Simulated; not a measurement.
C₉H₁₆Hf⁻, that is Hf(C5H4Me)Me3 with one electron more. Charge -1, multiplicity 2. Geometry r2SCAN-D4/def2-SVP.

```csv
atom,x (Å),y (Å),z (Å)
Hf1,0.602,-0.043,-0.227
C2,-1.915,-0.002,0.228
C3,-2.477,-1.100,1.077
C4,-1.524,1.294,0.669
C5,-1.047,2.028,-0.438
C6,-1.137,1.194,-1.588
C7,-1.677,-0.073,-1.187
H8,-1.997,-2.071,0.853
H9,-3.564,-1.235,0.920
H10,-2.313,-0.896,2.147
H11,-1.538,1.632,1.707
H12,-0.629,3.036,-0.411
H13,-0.827,1.467,-2.599
H14,-1.993,-0.883,-1.847
C15,0.812,-0.534,2.012
H16,0.457,-1.580,2.161
H17,0.296,0.086,2.768
H18,1.888,-0.546,2.278
C19,2.076,1.351,-1.311
H20,3.093,1.249,-0.882
H21,1.846,2.431,-1.368
H22,2.153,0.985,-2.362
C23,2.130,-1.725,-0.606
H24,2.368,-1.878,-1.679
H25,1.823,-2.714,-0.208
H26,3.093,-1.473,-0.108
```

In the def2 sets Hf takes a core potential; there is no spin–orbit coupling. Single mean-field runs in def2-TZVP are fitted with def2-universal-jkfit. At PBE-D4/def2-TZVP, PBE0-D4/def2-TZVP the highest occupied level of the relaxed charge -1 doublet lies above zero (up to 1.69 eV). By energy differences it is unbound by 0.18 eV (each at its own geometry, against the charge 0 singlet, at PBE-D4/def2-TZVP) and held by the finite basis.

(1) Estimate the α-spin orbital energies around the gap (eV) with PBE-D4/def2-TZVP, PBE0-D4/def2-TZVP.

Answers

(1) 
```tsv
orbital	PBE-D4/def2-TZVP	PBE0-D4/def2-TZVP
HOMO−5	-2.10	-3.18
HOMO−4	-1.88	-3.06
HOMO−3	-1.79	-2.83
HOMO−2	-1.14	-2.29
HOMO−1	-1.11	-2.27
HOMO	1.69	0.95
LUMO	3.16	3.88
LUMO+1	3.22	4.10
LUMO+2	3.69	4.58
LUMO+3	3.94	4.73
LUMO+4	4.14	5.09
LUMO+5	4.34	5.14
β HOMO	-1.05	-2.21
β LUMO	2.56	3.41
```

Wall-clock times with 26 atoms in the input: PBE-D4/def2-TZVP single point, 8.5 s; PBE0-D4/def2-TZVP single point, 11 s. They ran on one NVIDIA H100 GPU, with 2 threads of AMD EPYC 7R13. Launch command: `dft run in.yaml --threads 2 --pin off --events-out ev --progress --plain --max-ram 32768MiB --backend cuda --devices 0, --max-vram 18GiB`. Each time covers all that its run computed. The hosts and some GPUs were shared, so the times are rough. The program was a development build.
